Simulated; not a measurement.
Kinetic energies: the exact non-interacting value of the Kohn-Sham orbitals and orbital-free approximations, as 100 (|E| - |E exact|)/|E exact|, negative where the magnitude is too small. Species: P14+ 1s1; Bi [Hg] 6p3; Al+ [Ne] 3s2; Ga24+ [He] 2s2 2p3; Cs+ [Xe]. Method: non-relativistic Kohn-Sham, PBE, spin-polarised, spherical densities, point nucleus; computed with a radial shooting solver on a logarithmic mesh with Libxc functionals. Every spin shell is full or empty, so the densities are truly spherical. Functionals are evaluated on that one density, not self-consistently.

| functional | P14+ | Bi | Al+ | Ga24+ | Cs+ |
|---|---|---|---|---|---|
| exact (hartree) | 112.402 | 20094.7 | 241.635 | 1431.30 | 7553.29 |
| Thomas-Fermi | -8.26 | -4.55 | -7.72 | -8.02 | -5.17 |
| von Weizsacker | 0.00 | -65.04 | -35.21 | -31.44 | -59.72 |
| TF + vW | +91.74 | +30.41 | +57.07 | +60.53 | +35.11 |
| TF + vW/9 | +2.85 | -0.67 | -0.52 | -0.41 | -0.69 |
| LC94 | +2.33 | +0.03 | +0.13 | 0.00 | +0.05 |
| APBEK | +2.17 | +0.05 | +0.27 | +0.05 | +0.09 |
| Perdew 92 | +2.87 | -0.66 | -0.51 | -0.39 | -0.68 |
| Thakkar | +2.53 | -0.78 | -0.01 | -0.15 | -0.63 |
| Pearson | -2.25 | -0.82 | -1.84 | -2.54 | -0.91 |
| PG1 | +55.43 | +12.23 | +27.05 | +30.83 | +14.49 |
| DePristo-Kress | +3.04 | -0.19 | -0.03 | -0.45 | -0.13 |
| Ernzerhof | +6.80 | -0.46 | +0.20 | +0.84 | -0.43 |

Timing: 5 timed runs behind this took 0.04 to 0.3 s of wall time each (median 0.11 s), on one thread (processor not recorded).
